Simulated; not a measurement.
Q: All-electron atom: Sg V in [Rn] 5f14 6d2 (the NIST ground configuration). Method: Dirac Kohn-Sham, PW91, spin-unpolarised, spherical densities, finite nucleus; open shells fill j = l - 1/2 first; Fermi nuclear charge, rms radius 5.97 fm (estimated from 0.836 A^(1/3) + 0.57 fm); computed with a radial shooting solver on a logarithmic mesh with Libxc functionals. Some entries of the table are withheld. Estimate them.

| orbital | occ. | eigenvalue (eV) | <r> (bohr) |
|---|---|---|---|
| 1s1/2 | 2 | -165167.2 | 0.01088 |
| 2s1/2 | 2 | -32714.24 | 0.04470 |
| 2p1/2 | 2 | -31784.92 | 0.03523 |
| 2p3/2 | 4 | -23812.54 | 0.04757 |
| 3s1/2 | 2 | -8649.147 | 0.1176 |
| 3p1/2 | 2 | -8204.123 | 0.1092 |
| 3p3/2 | 4 | -6301.105 | 0.1313 |
| 3d3/2 | 4 | -5602.835 | 0.1122 |
| 3d5/2 | 6 | -5255.910 | 0.1184 |
| 4s1/2 | 2 | -2414.044 | (1) |
| 4p1/2 | 2 | -2201.032 | 0.2488 |
| 4p3/2 | 4 | -1671.147 | 0.2898 |
| 4d3/2 | 4 | -1337.439 | (2) |
| 4d5/2 | 6 | -1247.120 | (3) |
| 4f5/2 | 6 | -807.7558 | 0.2738 |
| 4f7/2 | 8 | -781.8398 | 0.2791 |
| 5s1/2 | 2 | -615.2567 | 0.5066 |
| 5p1/2 | 2 | -523.4723 | 0.5180 |
| 5p3/2 | 4 | -378.9764 | 0.6017 |
| 5d3/2 | 4 | -244.9802 | 0.6468 |
| 5d5/2 | 6 | -223.9836 | 0.6739 |
| 6s1/2 | 2 | -130.0115 | 1.081 |
| 6p1/2 | 2 | -100.1108 | 1.174 |
| 6p3/2 | 4 | -74.3967 | 1.411 |
| 5f5/2 | 6 | -71.5326 | 0.8485 |
| 5f7/2 | 8 | -67.8104 | 0.8713 |
| 6d3/2 | 2 | -41.1566 | 1.844 |
| 7s1/2 | 0 | -39.2267 | 2.457 |
| 6d5/2 | 0 | -39.0483 | 1.934 |
| 7p1/2 | 0 | -31.7679 | 2.779 |
| 7p3/2 | 0 | -27.2388 | 3.189 |
| 6f5/2 | 0 | -17.3054 | 3.503 |
| 6f7/2 | 0 | -17.1716 | 3.540 |

A: 
(1) 4s1/2 <r> (bohr): 0.2528
(2) 4d3/2 <r> (bohr): 0.2820
(3) 4d5/2 <r> (bohr): 0.2933

Timing: the run behind this needed 0.3 s (wall time) on one thread (processor not recorded).
